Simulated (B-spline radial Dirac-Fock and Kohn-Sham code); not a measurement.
Relativistic shifts of the levels of U⁺

System: uranium as U⁺, [Rn] 5f3 7s2.

Both columns are ΔSCF binding energies of the configuration average from an atomic code on a B-spline grid: non-relativistic Hartree-Fock with a point nucleus, and Dirac-Fock with a finite nucleus and the Coulomb interaction alone, averaged over the two j levels with weights 2j+1.

| shell | Hartree-Fock (eV) | Dirac-Fock (eV) | shift (eV) | shift (%) |
| --- | --- | --- | --- | --- |
| 1s | 101060.0 | 116342.1 | +15282.16 | +15.12 |
| 2s | 17666.7 | 21880.2 | +4213.47 | +23.85 |
| 2p | 17066.0 | 18514.2 | +1448.24 | +8.49 |
| 3s | 4511.9 | 5593.2 | +1081.26 | +23.96 |
| 3p | 4219.0 | 4631.7 | +412.77 | +9.78 |
| 3d | 3677.4 | 3645.0 | -32.41 | -0.88 |
| 4s | 1177.6 | 1468.4 | +290.81 | +24.69 |
| 4p | 1041.4 | 1145.7 | +104.28 | +10.01 |
| 4d | 789.2 | 774.8 | -14.46 | -1.83 |
| 4f | 438.7 | 398.8 | -39.92 | -9.10 |
| 5s | 275.7 | 342.9 | +67.19 | +24.37 |
| 5p | 220.8 | 239.7 | +18.83 | +8.53 |
| 5d | 123.8 | 115.6 | -8.22 | -6.64 |
| 5f | 22.17 | 13.92 | -8.25 | -37.21 |
| 6s | 52.10 | 63.72 | +11.62 | +22.31 |
| 6p | 34.29 | 35.75 | +1.47 | +4.27 |
| 7s | 9.95 | 11.22 | +1.27 | +12.76 |

Relativity binds 1s, 2s, 2p, 3s, 3p, 4s, 4p, 5s, 5p, 6s, 6p, 7s more strongly, among those listed most of all 4s in relative terms, and 3d, 4d, 4f, 5d, 5f more weakly, because the contracted s and p shells screen the nucleus better.

Values without a named source are computed, but for edge energies of neutral atoms, which are taken from tables.
